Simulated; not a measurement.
Consider the redistribution: `CC[N](C)[Hf]([F])([F])[F]` + `[Cl][Al]([Cl])[Cl]` → `[F][Hf]([F])([F])[Cl]` + `CC[N](C)[Al]([Cl])[Cl]`.

Gas-phase electronic energies from the program, PBE0-D4/def2-TZVP geometries. CBS: MP2 limit from def2 TZ/QZ plus the TZ coupled-cluster correction, frozen cores. This one scheme is used for every species. DFT in def2-TZVPP. def2 core potentials past Kr. For Hf outer-core shells are correlated without core-valence functions, which leaves a few kJ/mol of doubt a bond. Each species was taken in one conformer, which may not be the lowest.

Problem. Is it downhill or uphill in electronic energy at CCSD(T)/CBS, and by how much? (Best estimate.)

Solution. The program gave: Downhill: ΔE = -6.4 kcal/mol.

Problem. What do these levels give: r2SCAN-D4, ωB97X-V, r2SCAN, MP2/def2-TZVPP, HF/def2-QZVPP, CCSD/CBS(def2)? (Estimate.)

Solution. The calculation gave: r2SCAN-D4 -7.3, ωB97X-V -7.3, r2SCAN -7.2, MP2/def2-TZVPP -5.7, HF/def2-QZVPP -8.5, CCSD/CBS(def2) -6.4 kcal/mol.

Largest T1 diagnostic among the species: 0.016.

In def2-TZVPP, CCSD(T) changes the Hartree–Fock value by +2.0 kcal/mol (the triples alone add +0.0 kcal/mol) and MP2 changes it by +2.4 kcal/mol.

Wall-clock times of runs on species here: PBE0-D4/def2-TZVP vibrational analysis (3 runs), 11 s to 3.3 min each. They ran on 2 to 4 threads of various AMD EPYC and Arm Neoverse processors, plus one NVIDIA H100 GPU for one of the runs. Shared hosts and GPUs; development build.
